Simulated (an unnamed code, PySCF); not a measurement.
Gas-phase reaction (SMILES): FB(F)Cl + [H][H] (H2) -> FBF + Cl (HCl); hydrogen cleaves one B-Cl bond, a model of a ligand-exchange step.

Each molecule is optimised on its own at B3LYP-D3(BJ)/def2-TZVP (unnamed code). Cores are frozen in the correlated levels unless marked. Spin-orbit coupling is left out. Non-relativistic. Basis-set limits of correlation are two-point, X^-3; Hartree-Fock from the larger set. Thermal terms are rigid-rotor harmonic-oscillator values from B3LYP-D3(BJ) frequencies (unnamed code or PySCF) at 298.15 K and 1 atm. 1 Eh = 627.5095 kcal/mol.

| species | E, CCSD(T)/CBS(aug-cc-pV(T+d)Z,aug-cc-pV(Q+d)Z) (unnamed code) (Eh) | E, wB97X-V/def2-TZVPD (unnamed code) (Eh) | H - E (Eh) | G - E (Eh) |
|---|---|---|---|---|
| FB(F)Cl | -684.31128 | -684.87151 | 0.01548 | -0.01583 |
| [H][H] (H2) | -1.17444 | -1.17238 | 0.01336 | -0.00144 |
| FBF | -225.08798 | -225.27502 | 0.02196 | -0.00581 |
| Cl (HCl) | -460.37804 | -460.74931 | 0.01000 | -0.01120 |

### Question
Work out ΔE and ΔH, ΔG, ΔS and the equilibrium constant at 298.15 K at the first level, then ΔH at the second.

### Answer

1. ΔE = [(-225.08798) + (-460.37804)] - [(-684.31128) + (-1.17444)] = 0.01970 Eh = 12.4 kcal/mol at CCSD(T)/CBS(aug-cc-pV(T+d)Z,aug-cc-pV(Q+d)Z).
2. The terms H - E add up to 0.00312 Eh, so ΔH = (0.01970 + (0.00312))×627.5095 = 14.3 kcal/mol.
3. The terms G - E add up to 0.00026 Eh, so ΔG = 12.5 kcal/mol, and ΔS = (0.00312 - (0.00026))×627509.5/298.15 = 6.0 cal/(mol K).
4. log10 K = -ΔG/(RT ln 10) = -9.2, with RT ln 10 = 1.3642 kcal/mol.
5. At wB97X-V/def2-TZVPD the same steps give ΔE = 12.3 and ΔH = 14.2 kcal/mol, a shift of -0.1 from the first level.
6. These values are not checked against measurement here, since the tables used lack a sound gas-phase enthalpy of formation for at least one species.
